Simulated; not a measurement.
Values are calculated unless marked as measured or tabulated.
Task: Level of theory: Dirac Kohn-Sham, PBE, spin-unpolarised, spherical densities, finite nucleus; open shells fill j = l - 1/2 first; Fermi nuclear charge, rms radius of each element as measured or else 0.836 A^(1/3) + 0.57 fm (a radial shooting solver on a logarithmic mesh with Libxc functionals). Each species is in its NIST ground configuration. Rank Mo, W, Sg, Cr by Delta-SCF ionisation energy (eV), largest first.

Result: W 8.763, Sg 8.059, Cr 6.896, Mo 6.868.

Cost: 8 timed runs behind this needed 0.06 to 0.15 s of wall time each (median 0.095 s), on one thread (processor not recorded).
